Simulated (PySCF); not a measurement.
How PBE and B3LYP compare on the HOMO–LUMO gap of the Kohn–Sham levels of molecules with a metal or metalloid centre.

Values in eV, from PySCF. Where two bases are given, the first is that of PBE. B3LYP is a level with its own limits.

| system | basis | PBE | B3LYP | PBE − B3LYP |
|---|---|---|---|---|
| Si(Cl)3(SiMe3) singlet | def2-SVP | 5.98 | 7.69 | -1.71 |
| Si(Vi)(OH)(OMe)2 singlet | def2-SVP | 5.15 | 7.19 | -2.04 |
| Sn(OH)2(SMe)2 singlet | def2-TZVP | 3.01 | 4.58 | -1.57 |
| In(OH)(OEt)(NH2) singlet | def2-TZVP | 3.36 | 5.15 | -1.79 |
| Al(Et)(OMe)(OEt) singlet | def2-SVP | 5.45 | 7.13 | -1.68 |
| Sn(OH)4 singlet | def2-TZVP | 4.43 | 6.52 | -2.09 |
| Sn(OH)2(SH)2 singlet | def2-TZVP | 3.58 | 5.19 | -1.60 |
| Te(I)(tBu) singlet | def2-TZVP | 1.86 | 3.23 | -1.37 |
| Si(OH)2(SMe)2 singlet | def2-TZVP | 4.86 | 6.47 | -1.61 |
| B(H)(OSiH3)2 singlet | def2-TZVP | 6.59 | 8.50 | -1.91 |
| Al(Cl)2(iPr) singlet | def2-TZVP | 4.92 | 6.52 | -1.60 |
| CO[Si](C)(NB(O)O)OC singlet | def2-SVP | 6.11 | 7.90 | -1.79 |
| Si(I)2(OH)2 singlet | def2-TZVP | 4.39 | 5.85 | -1.46 |
| Zn(Me)(SMe) singlet | def2-TZVP | 4.00 | 5.44 | -1.44 |
| CB(C)CB(O)O singlet | def2-SVP | 5.61 | 7.57 | -1.96 |
| Mg(iPr)2 singlet | def2-SVP | 1.69 | 2.93 | -1.23 |
| Si(Br)(Me)(Et)(Vi) singlet | def2-SVP | 4.95 | 6.77 | -1.82 |
| Al2(mu-NMe2)2(H)4 singlet | def2-SVP | 4.88 | 6.64 | -1.76 |
| aminoborane singlet | def2-TZVP | 6.56 | 8.38 | -1.82 |
| Si(I)2 singlet | def2-TZVP | 2.19 | 3.50 | -1.31 |
| B(Cl)(nPr)2 singlet | def2-SVP | 4.96 | 6.90 | -1.94 |
| Si(Me)(OSiH3)3 singlet | def2-SVP | 6.11 | 8.06 | -1.95 |
| Si(H)(OH)2(SeH) singlet | def2-TZVP | 5.10 | 6.61 | -1.51 |
| Se(Cl)(OSiH3) singlet | def2-TZVP | 2.26 | 3.95 | -1.69 |

Problem. What do these rows say about the size and sign of the difference from B3LYP?

Solution. The mean difference from B3LYP is -1.69 eV (median -1.70) and the mean absolute one 1.69 eV (median 1.70); PBE lies above in 0 and below in 24 of 24 cases. It is closest for Mg(iPr)2 singlet (-1.23), Si(I)2 singlet (-1.31), Te(I)(tBu) singlet (-1.37) and furthest off for Sn(OH)4 singlet (-2.09), Si(Vi)(OH)(OMe)2 singlet (-2.04), CB(C)CB(O)O singlet (-1.96).
